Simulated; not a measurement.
The numbers below are computed, except where a source is named.
All-electron atom: Hs XVIII in [Xe] 4f14 5d10 5f5 6s1.75 6p6 7s0.25 (fractional occupations, a model configuration).

Level of theory: Dirac Kohn-Sham, revPBE, spin-unpolarised, spherical densities, point nucleus; open shells are shared between the two j in proportion to 2j + 1 (a radial shooting solver on a logarithmic mesh with Libxc functionals).

Energy parts (hartree):
total: -42862.7579
kinetic: 59930.8961
electron-nucleus: -116290.2331
Hartree: 14135.0948
exchange-correlation: -638.5157

Orbitals (lengths in bohr, moments of r in powers of bohr):
[
 {"orbital": "1s1/2", "occ.": "2", "eigenvalue (hartree)": "-6427.060", "<r>": "0.01044"},
 {"orbital": "2s1/2", "occ.": "2", "eigenvalue (hartree)": "-1294.551", "<r>": "0.04296"},
 {"orbital": "2p1/2", "occ.": "2", "eigenvalue (hartree)": "-1252.931", "<r>": "0.03382"},
 {"orbital": "2p3/2", "occ.": "4", "eigenvalue (hartree)": "-927.1549", "<r>": "0.04656"},
 {"orbital": "3s1/2", "occ.": "2", "eigenvalue (hartree)": "-353.6421", "<r>": "0.1134"},
 {"orbital": "3p1/2", "occ.": "2", "eigenvalue (hartree)": "-335.1745", "<r>": "0.1055"},
 {"orbital": "3p3/2", "occ.": "4", "eigenvalue (hartree)": "-257.0003", "<r>": "0.1282"},
 {"orbital": "3d3/2", "occ.": "4", "eigenvalue (hartree)": "-230.5644", "<r>": "0.1095"},
 {"orbital": "3d5/2", "occ.": "6", "eigenvalue (hartree)": "-216.6732", "<r>": "0.1158"},
 {"orbital": "4s1/2", "occ.": "2", "eigenvalue (hartree)": "-108.9816", "<r>": "0.2436"},
 {"orbital": "4p1/2", "occ.": "2", "eigenvalue (hartree)": "-100.3858", "<r>": "0.2400"},
 {"orbital": "4p3/2", "occ.": "4", "eigenvalue (hartree)": "-78.36990", "<r>": "0.2817"},
 {"orbital": "4d3/2", "occ.": "4", "eigenvalue (hartree)": "-65.67027", "<r>": "0.2735"},
 {"orbital": "4d5/2", "occ.": "6", "eigenvalue (hartree)": "-61.99133", "<r>": "0.2848"},
 {"orbital": "4f5/2", "occ.": "6", "eigenvalue (hartree)": "-45.32979", "<r>": "0.2643"},
 {"orbital": "4f7/2", "occ.": "8", "eigenvalue (hartree)": "-44.25970", "<r>": "0.2696"},
 {"orbital": "5s1/2", "occ.": "2", "eigenvalue (hartree)": "-37.34292", "<r>": "0.4815"},
 {"orbital": "5p1/2", "occ.": "2", "eigenvalue (hartree)": "-33.62059", "<r>": "0.4911"},
 {"orbital": "5p3/2", "occ.": "4", "eigenvalue (hartree)": "-27.27438", "<r>": "0.5682"},
 {"orbital": "5d3/2", "occ.": "4", "eigenvalue (hartree)": "-21.95518", "<r>": "0.5973"},
 {"orbital": "5d5/2", "occ.": "6", "eigenvalue (hartree)": "-20.98866", "<r>": "0.6189"},
 {"orbital": "5f5/2", "occ.": "2.14286", "eigenvalue (hartree)": "-14.60897", "<r>": "0.6851"},
 {"orbital": "5f7/2", "occ.": "2.85714", "eigenvalue (hartree)": "-14.38376", "<r>": "0.6958"},
 {"orbital": "6s1/2", "occ.": "1.75", "eigenvalue (hartree)": "-15.74496", "<r>": "0.9096"},
 {"orbital": "6p1/2", "occ.": "2", "eigenvalue (hartree)": "-14.25354", "<r>": "0.9500"},
 {"orbital": "6p3/2", "occ.": "4", "eigenvalue (hartree)": "-12.36262", "<r>": "1.078"},
 {"orbital": "7s1/2", "occ.": "0.25", "eigenvalue (hartree)": "-8.62875", "<r>": "1.557"}
]

The highest occupied level is 7s1/2 at -234.80 eV. The density falls to 0.001 e/bohr^3 at r = 2.33 bohr.

Time and hardware: the run behind this took 0.33 s of wall time on one thread (processor not recorded).
